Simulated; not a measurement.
The same path of CH6BFSi (10 atoms, charge 0, multiplicity 1) was run 3 times with different band settings. The coordinate that changes most is the dihedral F3–B2–Si4–H9.

These are results of RKS BLYP/cc-pVDZ, not measurements.

Relaxed end points:

```xyz
10
Properties=species:S:1:pos:R:3
C -0.196 1.073 -1.187
B 0.442 -0.199 -0.524
F 1.358 -0.915 -1.228
Si -0.008 -0.904 1.360
H -0.034 1.965 -0.541
H 0.185 1.290 -2.206
H -1.303 0.955 -1.234
H -0.601 -2.290 1.273
H -0.996 -0.022 2.080
H 1.236 -1.003 2.210
```

```xyz
10
Properties=species:S:1:pos:R:3
C 0.566 1.142 -0.995
B -0.072 -0.252 -0.653
F -0.427 -1.075 -1.675
Si -0.451 -0.954 1.247
H 1.474 1.335 -0.384
H 0.806 1.279 -2.069
H -0.152 1.941 -0.696
H 0.329 -2.221 1.502
H -1.914 -1.289 1.412
H -0.076 0.043 2.314
```

Common settings: spring 5.0 eV/Å²; start path IDPP; force threshold 0.05 eV/Å; iteration limit 60; end points relaxed.

| run | movable images | climbing image | optimiser |
| --- | --- | --- | --- |
| 1 | 5 | yes | quadratic models (default) |
| 2 | 5 | from the first iteration | fire |
| 3 | 4 | no | quadratic models (default) |

Q: What does each run give, and how far can it be trusted?

A: Run 1: converged after 5 iterations, highest image 0.005 eV above the first end. The top lies less than 8 meV above the higher end, about what the thresholds resolve: that end is a shoulder or a very shallow well. A vibrational analysis at the climbing image gives one clearly imaginary mode, 64i cm⁻¹, and a faint second one (30i cm⁻¹) that may be numerical noise or a soft torsion: probably a first-order saddle point.
Run 2: converged after 24 iterations, highest image 0.004 eV above the first end. The top lies less than 8 meV above the higher end, about what the thresholds resolve: that end is a shoulder or a very shallow well. Another band between the same ends (5 images) ends at a top of the same energy, where a vibrational analysis finds 1 clearly imaginary mode.
Run 3: converged after 4 iterations, highest image 0.006 eV above the first end. The top lies less than 8 meV above the higher end, about what the thresholds resolve: that end is a shoulder or a very shallow well. No image climbed, so the highest image needn't sit at the top of the path.

Wall times: BLYP/cc-pVDZ relaxation (2 runs, 10 atoms), 34 s each; BLYP/cc-pVDZ path search (3 runs, 10 atoms), 90 s to 7.9 min each; BLYP/cc-pVDZ vibrational analysis, 2.5 min. They ran on one thread of Arm Neoverse N1. Launch command: `dft run input.yaml --threads 1 --pin off --max-ram 2048MiB --backend cpu --events-out ev --progress --plain --runs-dir out`. This isn't a like-for-like benchmark. The hosts were shared with other jobs. The program was a development build.
